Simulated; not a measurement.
The numbers below are computed, except where a source is named.
Species: Ts I. Configuration: [Rn] 5f14 6d10 7s2 7p5 (a chosen configuration; the ground configuration is not known).

Code: a radial shooting solver on a logarithmic mesh with Libxc functionals. Model: scalar-relativistic Kohn-Sham, TASK exchange with Perdew-Wang LDA correlation, spin-polarised, spherical densities, finite nucleus; open shells are filled with parallel spins first (spin-orbit coupling, left out, can overturn this in heavy ions); meta-GGA in the generalised Kohn-Sham scheme; Fermi nuclear charge, rms radius 6.13 fm (estimated from 0.836 A^(1/3) + 0.57 fm).

Energy parts (Ry):
| part | energy |
|---|---|
| total | -105790.1180 |
| kinetic | 146256.8860 |
| electron-nucleus | -287510.6793 |
| Hartree | 36936.7998 |
| exchange-correlation | -1473.1245 |

Orbitals (lengths in bohr, moments of r in powers of bohr; <r^-3> diverges for s and p1/2; r(max) is where P^2 peaks):
| orbital | occ. | eigenvalue (Ry) | r(max) | <r^-3> | <r^2> |
|---|---|---|---|---|---|
| 1s up | 1 | -15988.78 | 0.004617 | - | 0.0001193 |
| 1s down | 1 | -15988.78 | 0.004617 | - | 0.0001193 |
| 2s up | 1 | -3336.084 | 0.03127 | - | 0.001724 |
| 2s down | 1 | -3336.083 | 0.03127 | - | 0.001724 |
| 2p up | 3 | -2418.368 | 0.02996 | 144500 | 0.001901 |
| 2p down | 3 | -2418.367 | 0.02996 | 144500 | 0.001901 |
| 3s up | 1 | -906.6503 | 0.09151 | - | 0.01135 |
| 3s down | 1 | -906.6497 | 0.09151 | - | 0.01135 |
| 3p up | 3 | -663.0750 | 0.1018 | 38850 | 0.01424 |
| 3p down | 3 | -663.0744 | 0.1018 | 38850 | 0.01424 |
| 3d up | 5 | -528.8133 | 0.08484 | 3162 | 0.01230 |
| 3d down | 5 | -528.8128 | 0.08484 | 3162 | 0.01230 |
| 4s up | 1 | -266.6946 | 0.2034 | - | 0.05063 |
| 4s down | 1 | -266.6938 | 0.2034 | - | 0.05063 |
| 4p up | 3 | -187.8656 | 0.2319 | 11540 | 0.06634 |
| 4p down | 3 | -187.8647 | 0.2319 | 11540 | 0.06634 |
| 4d up | 5 | -136.7509 | 0.2351 | 891.7 | 0.07180 |
| 4d down | 5 | -136.7499 | 0.2351 | 891.7 | 0.07180 |
| 4f up | 7 | -91.07348 | 0.1973 | 208.6 | 0.06415 |
| 4f down | 7 | -91.07255 | 0.1973 | 208.6 | 0.06415 |
| 5s up | 1 | -73.42863 | 0.4036 | - | 0.1927 |
| 5s down | 1 | -73.42667 | 0.4036 | - | 0.1927 |
| 5p up | 3 | -46.85046 | 0.4689 | 3411 | 0.2653 |
| 5p down | 3 | -46.84868 | 0.4689 | 3411 | 0.2652 |
| 5d up | 5 | -27.79622 | 0.5140 | 237.3 | 0.3359 |
| 5d down | 5 | -27.79408 | 0.5140 | 237.3 | 0.3358 |
| 5f up | 7 | -10.52640 | 0.5553 | 43.30 | 0.4519 |
| 5f down | 7 | -10.52357 | 0.5553 | 43.30 | 0.4519 |
| 6s up | 1 | -15.61946 | 0.7843 | - | 0.7558 |
| 6s down | 1 | -15.61507 | 0.7843 | - | 0.7560 |
| 6p up | 3 | -7.88094 | 0.9551 | 783.4 | 1.181 |
| 6p down | 3 | -7.87829 | 0.9552 | 783.1 | 1.180 |
| 6d up | 5 | -2.40305 | 1.178 | 38.32 | 2.089 |
| 6d down | 5 | -2.39229 | 1.177 | 38.59 | 2.072 |
| 7s up | 1 | -1.96590 | 1.679 | - | 4.025 |
| 7s down | 1 | -1.93461 | 1.671 | - | 3.992 |
| 7p up | 3 | -0.51257 | 2.361 | 88.90 | 8.827 |
| 7p down | 2 | -0.45375 | 2.348 | 90.19 | 8.947 |

The highest occupied level is 7p down at -6.174 eV. The electron density at the nucleus is 6.568e+07 e/bohr^3 (large components only). The spin density at the nucleus is -103.28 e/bohr^3 (1s -11.23, 2s 0.85, 3s 0.71, 4s -0.14, 5s 0.79, 6s 2.50, 7s -96.76). The density falls to 0.001 e/bohr^3 at r = 4.79 bohr. Summed over all electrons, <r^2> = 95.82 bohr^2, which gives a Langevin (diamagnetic) susceptibility term of -75.9 x 10^-6 cm^3/mol.

Cost: the calculation behind this took 0.47 s of wall time on one thread (processor not recorded).
